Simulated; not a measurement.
The molybdenum ion Mo+, configuration [Kr] 4d5.

All-electron calculation, Dirac Kohn-Sham, PBEsol, spin-unpolarised, spherical densities, finite nucleus; open shells fill j = l - 1/2 first; Fermi nuclear charge, rms radius 4.4091 fm. Program: a radial shooting solver on a logarithmic mesh with Libxc functionals.

Energy parts (hartree):
total: -4046.72458
kinetic: 4195.68756
electron-nucleus: -9769.95119
Hartree: 1648.88404
exchange-correlation: -121.34499

Orbitals (lengths in bohr, moments of r in powers of bohr; r(90%) holds 90 % of the orbital's charge):
orbital  occ.  eigenvalue (hartree)  r(90%)      <r>      <r^4>
1s1/2       2             -727.8815  0.0630  0.03518  7.219e-06
2s1/2       2             -102.9920   0.238   0.1535   0.001336
2p1/2       2             -94.78546   0.214   0.1308  0.0008871
2p3/2       4             -90.87317   0.220   0.1354  0.0009931
3s1/2       2             -17.72071   0.634   0.4290    0.06903
3p1/2       2             -14.59797   0.641   0.4236    0.07150
3p3/2       4             -13.95363   0.656   0.4341    0.07858
3d3/2       4              -8.42745   0.661   0.4134    0.08219
3d5/2       6              -8.30542   0.666   0.4169    0.08475
4s1/2       2              -2.60569    1.62    1.109      2.966
4p1/2       2              -1.72076    1.81    1.218      4.666
4p3/2       4              -1.62944    1.86    1.250      5.182
4d3/2       4              -0.38494    3.05    1.881      39.37
4d5/2       1              -0.37704    3.09    1.903      41.42

The highest occupied level is 4d5/2 at -10.260 eV. Summed over all electrons, <r^2> = 39.15 bohr^2, which gives a Langevin (diamagnetic) susceptibility term of -31 x 10^-6 cm^3/mol. The density falls to 0.001 e/bohr^3 at r = 3.99 bohr. For comparison, the ionisation energy in NIST's Atomic Spectra Database is 16.2 eV (semi-empirical). In exact Kohn-Sham theory the highest level is minus the ionisation energy, but local and semilocal functionals leave it too shallow, through self-interaction and a potential that decays too fast; potentials with the right tail come closer. The electron density at the nucleus is 9.071e+04 e/bohr^3.

Beside tabulated values, note that spin-unpolarised runs miss the spin-polarisation part of the exchange energy of open shells.

The run behind this needed 0.15 s of wall time on one thread (processor not recorded).
